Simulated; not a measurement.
Q: The mean radii <r> (bohr) of the occupied orbitals of an atom or ion are listed with their occupations. All-electron calculation, scalar-relativistic Kohn-Sham, r2SCAN, spin-polarised, spherical densities, finite nucleus; meta-GGA in the generalised Kohn-Sham scheme; Fermi nuclear charge, rms radius of each element as measured or else 0.836 A^(1/3) + 0.57 fm. Program: a radial shooting solver on a logarithmic mesh with Libxc functionals.

orbital  occ.      <r>
1s down     1  0.01240
1s up       1  0.01240
2s down     1  0.05198
2s up       1  0.05198
2p up       3  0.04935
2p down     3  0.04935
3s up       1   0.1342
3s down     1   0.1342
3p up       3   0.1400
3p down     3   0.1400
3d up       5   0.1279
3d down     5   0.1279
4s up       1   0.2888
4s down     1   0.2888
4p up       3   0.3136
4p down     3   0.3136
4d up       5   0.3245
4d down     5   0.3245
4f up       7   0.3157
4f down     7   0.3157
5s up       1   0.5921
5s down     1   0.5903
5p up       3   0.6687
5p down     3   0.6665
5d up       5   0.7731
5d down     5   0.7714
6s up       1    1.287
6s down     1    1.304
6p up       3    1.583
6p down     3    1.610
5f up       7    1.110
5f down     2    1.140
7f up       1    10.28

Name the element and its charge. Open shells, if any, are filled with parallel spins first.

A: Z = 98, californium, charge +2: Cf2+ in [Rn] 5f9 7f1. The 1s radius gives Z: for a bare nucleus <r> = (2 gamma + 1)/(2Z) with gamma = sqrt(1 - (Z/c)^2), 0.01223 bohr for Z = 98, and screening makes it slightly larger (0.01240 here). The occupations add up to 96, and the charge is Z minus that.

Run time: the calculation behind this took 0.71 s of wall time on one thread (processor not recorded).
